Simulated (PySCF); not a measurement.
## Electronic structure of Np⁸⁶⁺ (neptunium, charge +86) at the UHF level

Configuration: [He] 2s2 2p3, high-spin 4S determinant. Calculation: PySCF 2.14, in an even-tempered Gaussian basis (18 s from 77 bohr⁻², ratio 2.2; 13 p from 100 bohr⁻², ratio 2.2; 5 d from 360 bohr⁻², ratio 2.4; 5 f from 550 bohr⁻², ratio 2.4; 4 g from 820 bohr⁻², ratio 2.4); scalar relativity by spin-free X2C-1e.

| Item | Value |
| --- | --- |
| Total energy | -15540.542087 hartree |
| One-electron energy | -16020.1501 hartree |
| Hartree (Coulomb) energy | 630.0565 hartree |
| Exchange energy | -150.4484 hartree |
| ⟨S²⟩ | 3.7500 |
| ⟨L²⟩ | 0.000 |
| Sum of ⟨r⟩ | 0.2828 bohr |
| Sum of ⟨r²⟩ | 0.01667 bohr² |

| shell | electrons | mean orbital energy (eV) | rms radius, mean of both spins (bohr) |
| --- | --- | --- | --- |
| 1s α | 1 | -130131.2 | 0.0150 |
| 1s β | 1 | -130005.6 | 0.0150 |
| 2s α | 1 | -32162.7 | 0.0593 |
| 2s β | 1 | -31900.6 | 0.0593 |
| 2p α | 3 | -28542.9 | 0.0554 |

Spin-orbit coupling, which splits the p, d and f shells strongly at this Z, is absent. Spin-orbit coupling is strong in this species (close to jj coupling), so the high-spin LS determinant is a model state, not a physical level.

Densities and radii are taken from the X2C orbitals without a picture-change correction, which distorts them close to the nucleus.

Spin-orbit constants ζ (cm⁻¹) from the X2C one-electron operator on these orbitals: bare nucleus, nucleus screened by l(l+1)(2l+1)/3 electrons, and screened by the Breit-Pauli mean field of the electrons.

```tsv
shell	bare	screened nucleus	mean field
2p	20410000	19970000	19900000
```
